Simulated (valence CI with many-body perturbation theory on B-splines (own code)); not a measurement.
The numbers below are computed, except where a source is named.
Hyperfine factors and g values of Cn105+

Level of theory: relativistic CI+MBPT: five valence electrons over a frozen Dirac-Fock core [He], radial functions for each j: 9 s, 9 p, 8 d, 6 f, 3 g, 1 h, with the one-electron correlation potential Σ1 (screened to all orders), the two-electron term Σ2, the three-electron term Σ3, Breit, model QED; selected single and double excitations, second order for the rest (own B-spline code, finite nucleus).

The last digits are not significant, and no measured levels were compared; by estimate large intervals hold to a few tenths of a per cent, small ones and those within an open d or f shell to about a per cent. Among the levels kept, up to 1700 cm⁻¹ of a level comes from second order outside the variational space, and about a tenth of that is noise between levels of different J, which matters for small intervals. The start configuration was taken from a lighter ion of the sequence.

A/g_I is the dipole constant over the nuclear g factor μ/I (μ in nuclear magnetons, uniformly magnetised nucleus), B/Q the quadrupole constant per barn. Both hold the static response of the core; the bare values leave it out. Large factors of s and p1/2 electrons are usually good to 5 to 10 %; those of open d and f shells near neutrality can be off by tens of per cent, and small factors of p3/2, d and f electrons come from cancelling terms and can be off by a factor of two or in sign, in half-filled shells by more. B is blank for J = 1/2, where it vanishes, and for nearly pure S terms. Energies count from the lowest level.

Levels are named by their leading jj configuration (3d3/2^4 stands for four electrons in 3d with j = 3/2), which in mixed levels can hold well under half, so a name can repeat and another be missing. Letters in brackets count levels of one name in rising energy.

| Level | E (× 10³ cm⁻¹) | g | A/g_I (MHz) | A/g_I bare | B/Q (MHz/b) | B/Q bare |
| --- | --- | --- | --- | --- | --- | --- |
| (2s^2 2p1/2^2 2p3/2) J=3/2 | 0.00 | 1.251 | 3320000 | 3380000 | 7270000 | 7280000 |
| (2s^2 2p1/2 2p3/2^2) J=3/2 | 89790 | 1.392 | -1.76e+07 | -1.75e+07 | 154000 | 154000 |
| (2s^2 2p1/2 2p3/2^2) J=5/2 | 89879 | 1.103 | 2.43e+07 | 2.43e+07 | -6070 | -6090 |
| (2s^2 2p1/2 2p3/2^2) J=1/2 | 90809 | 0.524 | 1.08e+08 | 1.08e+08 |  |  |
| (2s 2p1/2^2 2p3/2^2) J=5/2 | 94767 | 1.374 | 5.42e+07 | 5.38e+07 | 363000 | 363000 |
| (2s 2p1/2^2 2p3/2^2) J=1/2 | 96405 | 1.875 | 2.58e+08 | 2.56e+08 |  |  |
| (2s 2p1/2^2 2p3/2^2) J=3/2 | 96435 | 1.124 | -4.77e+07 | -4.71e+07 | -308000 | -308000 |
| (2s^2 2p1/2^2 3s) J=1/2 | 153240 | 1.948 | 7.41e+07 | 7.36e+07 |  |  |
| (2s^2 2p1/2^2 3p1/2) J=1/2 | 154760 | 0.608 | 3.32e+07 | 3.32e+07 |  |  |
| (2s^2 2p3/2^3) J=3/2 | 181230 | 1.245 | 3370000 | 3430000 | -7480000 | -7490000 |
| (2s^2 2p1/2^2 3p3/2) J=3/2 | 181320 | 1.297 | 1070000 | 1090000 | 2450000 | 2450000 |
| (2s^2 2p1/2^2 3d3/2) J=3/2 | 182480 | 0.761 | 595000 | 596000 | 456000 | 458000 |
| (2s 2p1/2 2p3/2^3) J=3/2 [a] | 185270 | 1.554 | 5.23e+07 | 5.17e+07 | -5650000 | -5650000 |
| (2s 2p1/2 2p3/2^3) J=5/2 | 185550 | 1.224 | 7.56e+07 | 7.51e+07 | -7740000 | -7750000 |
| (2s 2p1/2 2p3/2^3) J=3/2 [b] | 186780 | 0.927 | 2450000 | 2810000 | -2900000 | -2910000 |
| (2s 2p1/2 2p3/2^3) J=1/2 | 186810 | 1.290 | -1.17e+08 | -1.16e+08 |  |  |
| (2s^2 2p1/2^2 3d5/2) J=5/2 | 187790 | 1.166 | 189000 | 189000 | 414000 | 416000 |
| (2p1/2^2 2p3/2^3) J=3/2 | 192340 | 1.248 | 3180000 | 3340000 | -7340000 | -7350000 |
| (2s^2 2p1/2^2 4s) J=1/2 | 234310 | 1.973 | 2.97e+07 | 2.95e+07 |  |  |
| (2s^2 2p1/2^2 4p1/2) J=1/2 | 234890 | 0.635 | 1.36e+07 | 1.36e+07 |  |  |
| (2s^2 2p1/2 2p3/2 3s) J=3/2 [a] | 243490 | 1.610 | 4970000 | 4890000 | 4860000 | 4870000 |
| (2s^2 2p1/2 2p3/2 3s) J=5/2 | 243560 | 1.243 | 3.86e+07 | 3.85e+07 | 7290000 | 7290000 |
| (2s^2 2p1/2 2p3/2 3s) J=1/2 | 243630 | 1.254 | -5.54e+07 | -5.51e+07 |  |  |
| (2s^2 2p1/2 2p3/2 3s) J=3/2 [b] | 243690 | 0.882 | 2.53e+07 | 2.54e+07 | 4020000 | 4030000 |
| (2s^2 2p1/2 2p3/2 3p1/2) J=1/2 | 244920 | 1.698 | -4.17e+07 | -4.15e+07 |  |  |
| (2s^2 2p1/2 2p3/2 3p1/2) J=3/2 [a] | 244930 | 1.069 | 1.92e+07 | 1.92e+07 | 1430000 | 1430000 |
| (2s^2 2p1/2 2p3/2 3p1/2) J=5/2 | 244960 | 0.977 | 3.04e+07 | 3.04e+07 | 7240000 | 7250000 |
| (2s^2 2p1/2^2 4p3/2) J=3/2 | 245670 | 1.288 | 3180000 | 3210000 | 3160000 | 3160000 |
| (2s^2 2p1/2 2p3/2 3p1/2) J=3/2 [b] | 246070 | 1.271 | 3610000 | 3640000 | 5290000 | 5290000 |
| (2s^2 2p1/2^2 4d3/2) J=3/2 | 246260 | 0.778 | 256000 | 257000 | 218000 | 218000 |
| (2s 2p1/2^2 2p3/2 3s) J=5/2 | 247930 | 1.516 | 6.86e+07 | 6.80e+07 | 7340000 | 7350000 |
| (2s 2p1/2^2 2p3/2 3s) J=3/2 [a] | 248450 | 1.346 | 7.62e+07 | 7.56e+07 | 3610000 | 3620000 |
| (2s^2 2p1/2^2 4d5/2) J=5/2 | 248540 | 1.181 | 112000 | 112000 | 190000 | 191000 |
| (2s^2 2p1/2^2 4f5/2) J=5/2 | 248700 | 0.837 | 67100 | 67100 | 59100 | 59300 |
| (2s 2p1/2^2 2p3/2 3s) J=1/2 | 249410 | 0.802 | -1.06e+08 | -1.04e+08 |  |  |
| (2s 2p1/2^2 2p3/2 3p1/2) J=5/2 | 249530 | 1.249 | 6.04e+07 | 5.99e+07 | 7270000 | 7280000 |
| (2s 2p1/2^2 2p3/2 3p1/2) J=3/2 [a] | 249600 | 1.570 | 7.53e+07 | 7.46e+07 | 5000000 | 5000000 |
| (2s 2p1/2^2 2p3/2 3s) J=3/2 [b] | 249640 | 1.328 | -2.69e+07 | -2.65e+07 | 5410000 | 5420000 |
| (2s^2 2p1/2^2 4f7/2) J=7/2 | 249720 | 1.124 | 31600 | 31600 | 60600 | 60900 |
| (2s 2p1/2^2 2p3/2 3p1/2) J=1/2 | 250890 | 1.246 | -9.19e+07 | -9.09e+07 |  |  |

Timing: the run behind this took 3 min of wall time on one thread of AMD EPYC 7R43 (Zen 3). The host was shared, so the time is rough.
